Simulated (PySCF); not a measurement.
# Spinor energies of Rn²⁺ (radon, charge +2)

Start: [Xe] 4f14 5d10 6s2 6p4; 6p1/2 filled at m_j = -1/2, +1/2; 6p3/2 filled at m_j = +1/2, +3/2. Calculated with PySCF 2.14 in x2c-QZVPPall-2c: generalised Hartree-Fock with the X2C-1e Hamiltonian and a Gaussian nucleus; one run each with spin-orbit coupling (SO) switched off, then screened by Boettger's factors.

```tsv
spinor shell	electrons	ε, spin-free (eV)	ε, screened SO (eV)	weight of nominal j (screened SO)	rms radius, screened SO (bohr)
1s1/2	2	-99004.7	-98952.3	1.000	0.0169
2s1/2	2	-18212.9	-18195.9	1.000	0.0683
2p1/2	2	-15476.9	-17482.7	1.000	0.0575
2p3/2	4	-15476.9	-14726.9	1.000	0.0663
3s1/2	2	-4560.3	-4554.4	1.000	0.174
3p1/2	2	-3775.6	-4232.0	1.000	0.166
3p3/2	4	-3775.6	-3600.3	1.000	0.183
3d3/2	4	-3006.1	-3082.7	1.000	0.160
3d5/2	6	-3006.1	-2950.4	1.000	0.165
4s1/2	2	-1144.9	-1142.6	1.000	0.379
4p1/2	2	-883.70	-999.31	1.000	0.380
4p3/2	4	-883.70	-838.20	1.000	0.416
4d3/2	4	-589.01	-606.20	1.000	0.420
4d5/2	6	-589.01	-575.38	1.000	0.431
4f5/2	6	-267.11	-269.90	1.000	0.439
5s1/2	2	-249.07	-248.00	1.000	0.821
5p1/2	2	-170.08	-193.87	1.000	0.867
5p3/2	4	-170.08	-159.99	1.000	0.952
5d3/2	4	-76.851	-79.095	0.999	1.13
5d5/2	6	-76.851	-74.132	1.000	1.16
6s1/2	2	-46.799	-46.498	0.999	1.95
6p1/2	2	-29.696	-32.472	0.964	2.23
6p3/2	2	-29.696	-28.190	0.972	2.46
```

(1) Where does 4f7/2 lie, and what is the 4f spin-orbit splitting (screened SO)?

```json
{"quantity": "E (hartree)", "spin-free": "-23536.14489", "screened SO": "-23589.09510"}
{"quantity": "M_J", "spin-free": "2", "screened SO": "2"}
{"quantity": "⟨J²⟩", "spin-free": "6.013", "screened SO": "6.027"}
{"quantity": "⟨L²⟩", "spin-free": "2.010", "screened SO": "3.150"}
{"quantity": "⟨S²⟩", "spin-free": "2.004", "screened SO": "1.825"}
```

Each row is a mean over spinors that exchange with the open shell spreads, by up to 3.722 eV (6s1/2).

Breit and QED terms are absent; they matter most for the inner s and p1/2 levels.

Densities and radii are taken from the X2C orbitals without a picture-change correction, which distorts them close to the nucleus.

Without spin-orbit coupling the j labels of p, d and f shells carry no meaning; the spin-free column gives the mean over the occupied spinors of each nl shell.

Results:

(1) At -262.57 eV, 7.327 eV above 4f5/2.

Cost: of two timed runs behind this, the shorter needed 12 s of wall time and the longer 27 s, on 4 threads of Arm Neoverse V2. The hosts were shared, so the times are rough. Work shared with other runs, such as the integrals, isn't counted.
